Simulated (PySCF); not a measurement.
**Exercise with solution: oscillator strength and radiative lifetime**

B(H)2(OH)(HNMe2) (C₂H₁₀BNO), SMILES BO.CNC (of its parts, which are bonded in the computed structure), neutral, multiplicity 1.

Geometry optimised at PBE0-D3(BJ)/def2-SVP. The structure was generated by enumeration; whether it is a known compound was not checked.

TDA-ωB97X/def2-SVPD (PySCF) puts the first singlet state with f over 0.02 at 7.68 eV (vertical), with the transition dipole (0.441, 0.223, 0.034) in atomic units.

Problem. Find the oscillator strength, the wavelength and the radiative lifetime that this transition would have in vacuum if emission retraced absorption.

Solution. 
|μ|² = 0.2454 au, so |μ| = 1.26 D. ΔE = 7.68/27.211 = 0.2822 hartree. f = (2/3) ΔE |μ|² = 0.046 (the program prints 0.046).
λ = 1239.84/7.68 = 161 nm; ν = 61943 cm⁻¹.
Einstein's coefficient A = 0.6670 ν² f s⁻¹ (ν in cm⁻¹) = 1.2e8 s⁻¹, so τ = 1/A = 8.5 ns. This state is S2; the lower singlet has f = 0.016. The figure is the radiative limit of this one transition; relaxation, internal conversion, crossing to triplets and a medium change what is measured.
